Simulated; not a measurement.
`CB(C)O` and `CCB(C)O` differ in one atom or group.

PBE0-D4/def2-TZVP geometries, multiplicity 1. Each molecule was computed in one conformer, which needn't be the lowest.

```tsv
property	`CB(C)O`
HOMO–LUMO gap (PBE0/def2-TZVPP) / eV	9.10
HOMO energy (B3LYP/def2-TZVPP) / eV	-8.21
HOMO–LUMO gap (B3LYP/def2-TZVPP) / eV	8.55
LUMO energy (PBE0/def2-TZVPP) / eV	0.69
HOMO–LUMO gap (PBE/def2-TZVPP) / eV	6.63
LUMO energy (B3LYP/def2-TZVPP) / eV	0.34
```

Q: What does the change do to each property? (Best estimate.)

A: The calculation gave: 
```csv
property,`CCB(C)O`,shift
HOMO–LUMO gap (PBE0/def2-TZVPP) / eV,8.83,-0.27
HOMO energy (B3LYP/def2-TZVPP) / eV,-7.94,0.27
HOMO–LUMO gap (B3LYP/def2-TZVPP) / eV,8.30,-0.25
LUMO energy (PBE0/def2-TZVPP) / eV,0.70,0.01
HOMO–LUMO gap (PBE/def2-TZVPP) / eV,6.40,-0.23
LUMO energy (B3LYP/def2-TZVPP) / eV,0.37,0.03
```

The zero-point energy changes by 76.0 kJ/mol with +9 modes.

B3LYP here is the variant with VWN-RPA as its local correlation; programs differ in this.

Positive LUMOs are unbound, so they and the gaps depend on the basis.

Wall times of runs on species here (11 to 14 atoms): PBE0-D4/def2-TZVPP single point (2 runs), 3 to 3.4 s each; PBE0-D4/def2-TZVP vibrational analysis (2 runs), 3.1 to 3.3 min each. They ran on 2 to 4 threads of Arm Neoverse V2 (where recorded). Some hosts were shared, so the times are rough. The program was a development build.
